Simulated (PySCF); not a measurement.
Geometry:
| atom | x (Å) | y (Å) | z (Å) |
| --- | --- | --- | --- |
| Zn1 | 1.591 | 0.013 | 1.085 |
| Cl2 | 1.010 | -0.012 | 3.234 |
| Cl3 | 3.402 | 0.057 | -0.211 |
| N4 | 0.492 | 1.654 | 0.366 |
| C5 | -0.519 | 2.148 | 1.086 |
| C6 | -1.270 | 3.232 | 0.644 |
| C7 | -0.947 | 3.814 | -0.580 |
| C8 | 0.118 | 3.298 | -1.316 |
| C9 | 0.817 | 2.211 | -0.803 |
| H10 | -0.692 | 1.656 | 2.049 |
| H11 | -2.088 | 3.613 | 1.257 |
| H12 | -1.515 | 4.669 | -0.954 |
| H13 | 0.411 | 3.732 | -2.273 |
| H14 | 1.680 | 1.764 | -1.310 |
| N15 | 0.543 | -1.651 | 0.342 |
| C16 | 0.876 | -2.174 | -0.841 |
| C17 | 0.203 | -3.270 | -1.370 |
| C18 | -0.840 | -3.832 | -0.637 |
| C19 | -1.170 | -3.284 | 0.602 |
| C20 | -0.447 | -2.189 | 1.060 |
| H21 | 1.721 | -1.693 | -1.345 |
| H22 | 0.500 | -3.676 | -2.338 |
| H23 | -1.388 | -4.695 | -1.024 |
| H24 | -1.972 | -3.702 | 1.213 |
| H25 | -0.627 | -1.720 | 2.034 |

Geometry: PBE0-D3(BJ)/def2-SVP; GIAO shifts from PySCF 2.14.0 with density-fitted response routines, gas phase, non-relativistic, averaged over equivalent atoms.

At PBE/pcSseg-1 (pcSseg-2 on Zn) (375 basis functions):
```json
{"atoms": "Cl2/Cl3", "δ (ppm)": "-134.6"}
{"atoms": "N4/N15", "δ (ppm)": "301.8"}
{"atoms": "C5/C9/C16/C20", "δ (ppm)": "152.4"}
{"atoms": "C7/C18", "δ (ppm)": "141.0"}
{"atoms": "C6/C8/C17/C19", "δ (ppm)": "128.1"}
{"atoms": "H10/H14/H21/H25", "δ (ppm)": "9.63"}
{"atoms": "H12/H23", "δ (ppm)": "7.67"}
{"atoms": "H11/H13/H22/H24", "δ (ppm)": "7.33"}
```

Referencing at the same level of theory: ³⁵Cl (σref 933.68) against HCl; NH3 for ¹⁵N (σref 265.06); ¹³C (σref 180.03) and ¹H (σref 31.20) against TMS.

Estimate the result of repeating the calculation with B3LYP/pcSseg-1 (pcSseg-2 on Zn).

Results:


```
          atoms  δ at B3LYP/pcSseg-1 (pcSseg-2 on Zn)  change
        Cl2/Cl3                                -158.4   -23.8
         N4/N15                                 307.6    +5.8
  C5/C9/C16/C20                                 156.4    +4.0
         C7/C18                                 145.2    +4.2
  C6/C8/C17/C19                                 129.9    +1.8
H10/H14/H21/H25                                  9.62   -0.01
        H12/H23                                  7.72   +0.05
H11/H13/H22/H24                                  7.31   -0.02
```

Chemical shifts δ = σref − σ; ³⁵Cl (930.46 ppm) against HCl; ¹⁵N (263.54 ppm) against NH3; ¹³C (179.24 ppm) and ¹H (31.38 ppm) against TMS, all at this level.

The largest change is at Cl2/Cl3 (chlorine bonded to Zn). Cost: 375 basis functions. The order of the carbon signals is the same at both levels.

Experimental scales use liquid or dissolved standards, which lie at an offset from isolated NH3 (liquid NH3: subtract about 20 ppm). Unscaled 15N shifts of sp2 nitrogen come out 20 to 40 ppm too high even then.

Wall-clock times with 25 atoms in the input: B3LYP/pcSseg-1 Zn:pcSseg-2 NMR shielding, 78 s; PBE/pcSseg-1 Zn:pcSseg-2 NMR shielding, 79 s. They ran on 2 threads of Intel Xeon 6975P-C. The times give a sense of scale, and aren't a controlled comparison. The hosts were shared with other jobs.
